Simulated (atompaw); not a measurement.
# Pseudopotential generation for Sm (Z = 62): PAW (atompaw), PBE, scalar-relativistic.

- Element: samarium (Sm)
- Generator: atompaw 4.2.0.5
- Type: PAW
- Functional: PBE
- Relativity: scalar-relativistic
- Frozen core: [Xe] 4f5
- Valence charge: 3
- Reference configuration: 5d1 6s2 6p0
- Partial waves: 6s (bound): rc 3.00 bohr; 6s channel at 0.1 Ry: rc 3.00 bohr; 6p (bound, empty): rc 3.00 bohr; 6p channel at 4.35 Ry: rc 3.00 bohr; 5d (bound): rc 3.00 bohr; 5d channel at 1 Ry: rc 3.00 bohr
- Local potential: ultrasoft scheme with l = 3 at 0 Ry, radius 2.75 bohr
- Core correction: smooth core density matched at 2.75 bohr
- Augmentation charge: sinc compensation charge, radius 2.20 bohr; PAW radius 3.00 bohr; waves and projectors: custom polynom vanderbiltortho

All-electron outer shells of the reference configuration (PBE, scalar-relativistic, ld1.x):

```csv
shell,level (eV),outermost node (bohr),outermost maximum (bohr)
5p,-26.00,0.73,1.42
4f,-7.96,–,0.61
6s,-3.99,1.67,3.48
5d,-2.74,0.83,2.01
6p,-1.34,1.99,4.64
```

Problem. Does this generation succeed?

Solution. No. atompaw 4.2.0.5 stopped with "atompaw: The overlap operator has at least one negative eigenvalue!": the overlap operator built from these waves and projectors is not positive definite.

The atompaw run behind this lasted 13 s of wall time on one thread (processor not recorded).
